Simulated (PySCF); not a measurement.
# Static response to an electric field

GeFMe3, C₃H₉FGe.
Structure used (PBE0-D3(BJ)/def2-SVP), in Å, numbered top down from 1:
```xyz
14
C3H9FGe angstrom
Ge     0.0036   -0.0045    0.3887
F      0.0324   -0.0082    2.1477
C      1.8636   -0.0122   -0.1653
H      2.3915    0.8531    0.2607
H      1.9407    0.0372   -1.2621
H      2.3625   -0.9298    0.1789
C     -0.9283    1.6225   -0.1120
H     -1.9569    1.6109    0.2763
H     -0.9691    1.7220   -1.2073
H     -0.4093    2.5007    0.2988
C     -0.9470   -1.6190   -0.1164
H     -1.9743   -1.5973    0.2750
H     -0.4366   -2.5031    0.2919
H     -0.9922   -1.7162   -1.2118
```

Level: PBE0/def2-SVPD (PySCF), static field, nuclei fixed, core orbitals frozen in the response. The polarisability tensor in these axes (au):

```
x   70.42  0.02 -0.22
y    0.02 70.50  0.01
z   -0.22  0.01 59.21
```

Problem. Give the principal values, the mean and the anisotropy Δα = √{½[(α1 − α2)² + (α2 − α3)² + (α1 − α3)²]}.

Solution. Principal values 59.20, 70.42 and 70.50 au; mean 66.71 au = 9.89 Å³ = 11.00 × 10⁻⁴⁰ C²·m²/J; Δα = 11.26 au (17 % of the mean).

Problem. What is the dipole moment, and where does it point?

Solution. (-0.04, 0.01, -2.73) D, 2.73 D in size, pointing from the negative to the positive side. Measured along this direction, the outermost atoms are F2 at the negative end and H5, H9 and H14 at the positive end.

Problem. Find the Langevin capture rate constant for NH4+ (18.034 u) meeting this molecule (137.990 u), k = 2.342 × 10⁻⁹ cm³/s × √(α in Å³ / reduced mass in u).

Solution. The reduced mass is 15.95 u, so k = 1.84 × 10⁻⁹ cm³/s. The formula leaves out the permanent dipole, which adds to the capture rate.

Problem. What molar refraction does this α imply?

Solution. Lorentz–Lorenz: R = (4π/3)N_A α = 2.5225 cm³/(mol·Å³) × 9.89 Å³ = 24.9 cm³/mol, in the limit of long wavelengths.

Problem. Traceless (Buckingham) quadrupole moment about the centre of nuclear charge: eigenvalues?

Solution. -5.82, 2.89, 2.92 D·Å. The values depend on the origin, since the dipole doesn't vanish. The electronic extent ⟨r²⟩ about the same centre is 648 bohr², a root-mean-square distance of 1.63 Å for the 68 electrons.

Problem. In TDDFT the mean static polarisability is Σ f/ω² over all singlet excitations (ω in hartree). How much of it do the 15 lowest give? Their energies (eV) and oscillator strengths: 7.76, 0.0955; 7.76, 0.0969; 8.30, 0.0025; 8.31, 0.0032; 8.80, 0.0143; 8.80, 0.0367; 8.81, 0.0367; 8.83, 0.0004; 9.43, 0.0035; 9.44, 0.0014; 9.74, 0.0000; 9.89, 0.2711; 9.89, 0.2407; 9.91, 0.0003; 9.91, 0.0020.

Solution. They add up to 7.20 au, 10.8 % of the 66.71 au; the largest single term is 2.05 au, from the state at 9.89 eV. Terms in order: 1.17, 1.19, 0.03, 0.03, 0.14, 0.35, 0.35, 0.00, 0.03, 0.01, 0.00, 2.05, 1.82, 0.00, 0.02 au. Higher excitations give the rest. The strengths listed sum to 0.805.

Geometry: PBE0-D3(BJ)/def2-SVP; no solvent, vibrations or thermal averaging. The calculation is non-relativistic, for germanium too.

These values come from a run that also computed excited states. Hardware: AMD EPYC 9R45, one thread, on a shared host. Cost: 25 s of wall time (grids of density and orbitals included), 0.89 GiB resident at most.
